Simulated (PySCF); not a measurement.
The PySCF input:
```python
from pyscf import gto, scf, dft
from pyscf.geomopt import geometric_solver
from pyscf.hessian import thermo

mol = gto.M(
    atom='''
C     1.15188278   -0.06156896   -0.13420130
N     0.40242984   -1.12372919   -0.11520029
N    -0.83283926   -0.59741909    0.05724411
C    -0.73107487    0.74712531    0.12905902
N     0.52755715    1.10215052    0.00859466
H    -1.64627259   -1.19321220    0.11239238
H    -1.55860895    1.41285845    0.26399194
''',
    basis='sto-3g',
    spin=1,
    verbose=3,
)

def method(m):
    mf = dft.UKS(m)
    mf.xc = 'pbe0'
    return mf

conv, mol_eq = geometric_solver.kernel(method(mol), maxsteps=100, convergence_set='GAU_TIGHT')
print('optimisation converged:', conv)
print(mol_eq.tostring(format='xyz'))
mf = method(mol_eq)
mf.kernel()
hess = mf.Hessian().kernel()
freq = thermo.harmonic_analysis(mf.mol, hess)
print('frequencies / cm-1', freq['freq_wavenumber'].round(1))
th = thermo.thermo(mf, freq['freq_au'], 298.15, 101325)
thermo.dump_thermo(mf.mol, th)
```

### Question
What is the computed nuclear repulsion energy (PBE0/STO-3G, optimisation and frequencies in PySCF)?

### Answer
151.4266 Eh

### Question
Predict the harmonic frequencies (imaginary ones negative) from PBE0/STO-3G, optimisation and frequencies.

### Answer
453, 615, 653, 838, 901, 966, 1078, 1150, 1212, 1284, 1336, 1510, 1526, 3534, 3791 cm⁻¹

### Question
Give the number of basis functions at the level PBE0/STO-3G, optimisation and frequencies.

### Answer
27

### Question
Give the HOMO energy at the level PBE0/STO-3G, optimisation and frequencies.

### Answer
-5.76 eV

### Question
What dipole moment does PBE0/STO-3G, optimisation and frequencies give?

### Answer
3.28 D

### Question
What is the computed total energy at the end of the optimisation (PBE0/STO-3G, optimisation and frequencies)?

### Answer
-238.1978 Eh

These values belong to the state on which the SCF converged, which isn't shown to be the lowest.
